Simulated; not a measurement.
The numbers below are computed, except where a source is named.
Ts, configuration [Rn] 5f14 6d10 7s1 7p5 7d1 (a chosen configuration; the ground configuration is not known). Code: a radial shooting solver on a logarithmic mesh with Libxc functionals. Model: Dirac Kohn-Sham, PBEsol, spin-unpolarised, spherical densities, finite nucleus; open shells are shared between the two j in proportion to 2j + 1; Fermi nuclear charge, rms radius 6.13 fm (estimated from 0.836 A^(1/3) + 0.57 fm).

Unscreened Slater integrals over Kohn-Sham orbitals (cm^-1). Large and small components are both included.

integral          value
F0(7d5/2,7d5/2)   25664
F2(7d5/2,7d5/2)   12302
F4(7d5/2,7d5/2)  7755.7
F0(7d5/2,7d3/2)   27154
F2(7d5/2,7d3/2)   12872
G2(7d5/2,7d3/2)   12800
G4(7d5/2,7d3/2)  8063.3
F0(7d5/2,7p3/2)   34159
F2(7d5/2,7p3/2)   10451
G1(7d5/2,7p3/2)  8280.6
G3(7d5/2,7p3/2)  5104.6
F0(7d5/2,7p1/2)   34885
G3(7d5/2,7p1/2)  1943.9
F0(7d3/2,7d3/2)   28965
F2(7d3/2,7d3/2)   13815
F0(7d3/2,7p3/2)   38146
F2(7d3/2,7p3/2)   13350
G1(7d3/2,7p3/2)   12184
G3(7d3/2,7p3/2)  7456.3
F0(7d3/2,7p1/2)   39244
G1(7d3/2,7p1/2)  4880.6
F0(7p3/2,7p3/2)   69033
F2(7p3/2,7p3/2)   37679
F0(7p3/2,7p1/2)   77706
G2(7p3/2,7p1/2)   33383
F0(7p1/2,7p1/2)   93013

The run behind this took 0.23 s on one thread of Arm Neoverse V2. The host was shared with other jobs, which can slow a run.
